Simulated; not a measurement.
Question: Lr48+, 55 electrons, occupied as [Kr] 4d10 4f9. Method: Dirac Kohn-Sham, relativistic LDA (MacDonald-Vosko exchange, VWN5 correlation), spin-unpolarised, spherical densities, finite nucleus; open shells fill j = l - 1/2 first; Fermi nuclear charge, rms radius 5.95 fm (estimated from 0.836 A^(1/3) + 0.57 fm); computed with a radial shooting solver on a logarithmic mesh with Libxc functionals.

Spin-orbit splittings of the eigenvalues, e(l+1/2) - e(l-1/2), with zeta = 2 splitting/(2l+1) and mean radii in bohr:

| shell | occ. | splitting (eV) | zeta (eV) | <r> j=l-1/2 | <r> j=l+1/2 |
|---|---|---|---|---|---|
| 2p | 6 | 6714 | 4476 | 0.03756 | 0.04932 |
| 3p | 6 | 1608 | 1072 | 0.1150 | 0.1357 |
| 3d | 10 | 304.8 | 121.9 | 0.1161 | 0.1219 |
| 4p | 6 | 479.3 | 319.5 | 0.2548 | 0.2897 |
| 4d | 10 | ? | ? | 0.2791 | 0.2884 |
| 4f | 9 | 26.79 | 7.655 | 0.2632 | 0.2674 |

Estimate the 4d splitting.

Answer: 88.05 eV (zeta = 35.22 eV).

The calculation behind this needed 0.1 s (wall time) on one thread (processor not recorded).
